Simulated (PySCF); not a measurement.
The vertical singlet excitations below were computed for one of the candidates. Method used: TDDFT CAM-B3LYP/def2-SVPD, vertical, gas phase, core orbitals frozen in the response in PySCF. Geometries: PBE0-D3(BJ)/def2-SVP, one conformer each.

```tsv
state	E (eV)	f	main configurations (H = HOMO, L = LUMO)
S1	6.73	0.316	H→L (91%)
S2	6.91	0.026	H→L+1 (70%), H→L+4 (15%), H→L+2 (10%)
S3	7.42	0.0040	H→L+3 (66%), H→L+6 (8%)
S4	7.57	0.062	H→L+2 (53%), H→L+4 (37%)
S5	7.71	0.010	H→L+5 (24%), H→L+4 (19%), H→L+2 (16%)
S6	8.08	0.0098	H-1→L (35%), H-4→L (26%), H-3→L (9%)
S7	8.11	0.038	H→L+5 (59%)
S8	8.17	0.021	H-1→L+1 (68%)
S9	8.21	0.012	H-1→L (50%), H-4→L (16%)
S10	8.44	0.035	H-1→L+2 (47%), H→L+7 (12%), H→L+8 (11%)
```

Problem. Which structure fits? All have the formula C5H12Si.
A. `C/C=C(/C)C[SiH3]`
B. `C=CCCC[SiH3]`
C. `C[C@H]1C[Si@H](C)C1`
D. `C=CC[SiH2]CC`

Solution. D. Its S1 lies at 6.73 eV; the nearest of the others has S1 at 6.20 eV. S1 is HOMO→LUMO (91%). Löwdin shares by element: HOMO carbon 75% or more, silicon 8% (atoms not listed hold the other 17%); LUMO carbon 56% or more, silicon 13% (atoms not listed hold the other 32%). At the same level the other candidates give, for their lowest levels:
- `C=CCCC[SiH3]`: 7.30 eV (f 0.040); 7.37 eV (f 0.527); 7.77 eV (f 0.006); 7.82 eV (f 0.031); 8.06 eV (f 0.002); T1 4.36 eV; HOMO -8.76, LUMO 1.18 eV
- `C/C=C(/C)C[SiH3]`: 6.20 eV (f 0.006); 6.64 eV (f 0.425); 6.94 eV (f 0.024); 7.12 eV (f 0.017); 7.19 eV (f 0.010); T1 4.12 eV; HOMO -7.80, LUMO 1.14 eV
- `C[C@H]1C[Si@H](C)C1`: 7.33 eV (f 0.011); 7.42 eV (f 0.001); 7.46 eV (f 0.035); 7.89 eV (f 0.025); 7.91 eV (f 0.008); T1 7.01 eV; HOMO -8.82, LUMO 1.35 eV

Shape of the structure used: `[CH2:1]=[CH:2][CH2:3][SiH2:4][CH2:5][CH3:6]`: C1–C2–C3–Si4 105°, C2–C3–Si4–C5 -59°, C3–Si4–C5–C6 -59°.
Triplets come from the Tamm–Dancoff approximation.

Without π bonds the low states are Rydberg-like; a valence basis with one diffuse set may place them up to an eV too high.

Time and hardware: 4 timed runs behind this (TDDFT CAM-B3LYP/def2-SVPD; inputs of 18 atoms) needed 89 s to 2.7 min of wall time each, on one thread of Arm Neoverse V1 or Intel Xeon Platinum 8488C. The hosts were shared with other jobs.
